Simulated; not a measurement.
Species: GeSe, charge 0, singlet. GeSe (SMILES [Se]=[Ge]).
B3LYP-D3(BJ)/def2-TZVP minimum from the program:
```
Ge
Se 1 2.1569
```
Charge 0, spin multiplicity 1.

Hartree-Fock and CCSD(T) correlation energies in hartree. Radicals and triplets start from unrestricted determinants; spin-orbit coupling is neglected. Cores are frozen in correlated methods (noble-gas shells, and filled d and f shells in the p block). No relativity. The T1 diagnostic of GeSe ([Ge]=[Se], singlet) reaches 0.027 in the sets below.

```json
[
 {"basis": "cc-pVTZ", "X": "3", "E(HF)": "-4475.33488", "E(corr, CCSD(T))": "-0.26682"},
 {"basis": "cc-pVQZ", "X": "4", "E(HF)": "-4475.34062", "E(corr, CCSD(T))": "-0.28491"},
 {"basis": "cc-pV5Z", "X": "5", "E(HF)": "-4475.34116", "E(corr, CCSD(T))": "withheld"}
]
```

### Question
Fit E(corr) = E∞ + A/X³ to X = 3 and 4, predict X = 5, and compare with the run.

### Answer
A = (-0.26682 - (-0.28491))/(1/27 - 1/64) = 0.8449; E∞ = -0.28491 - A/64 = -0.29811; at X = 5, E∞ + A/125 = -0.29135. The run gave -0.29158, 0.23 mEh below the prediction. The same form on X = 4 and 5 gives E∞ = -0.29858, 0.47 mEh below the first estimate.
